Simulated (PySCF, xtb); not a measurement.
In(F)2(Cl)(NH3) (ClF2H3InN), SMILES N.[Cl][In]([F])[F] (of its parts, which are bonded in the computed structure), neutral, multiplicity 1.

Harmonic wavenumbers (cm⁻¹) from GFN2-xTB run with xtb at its own minimum, in rising order: 42, 57, 80, 95, 131, 146, 264, 296, 343, 346, 453, 492, 1157, 1448, 1466, 3358, 3364, 3406.

Q: What does B3LYP-D3(BJ)/def2-SVP (PySCF) give at its own minimum? (An estimate is asked for; the answer gives what the named calculation found.)

A: 58, 61, 101, 126, 139, 153, 347, 362, 581, 585, 595, 618, 1161, 1615, 1622, 3454, 3577, 3585. Paired by order, the mean absolute difference is 100 cm⁻¹ and the zero-point energies are 24.2 and 26.8 kcal/mol.
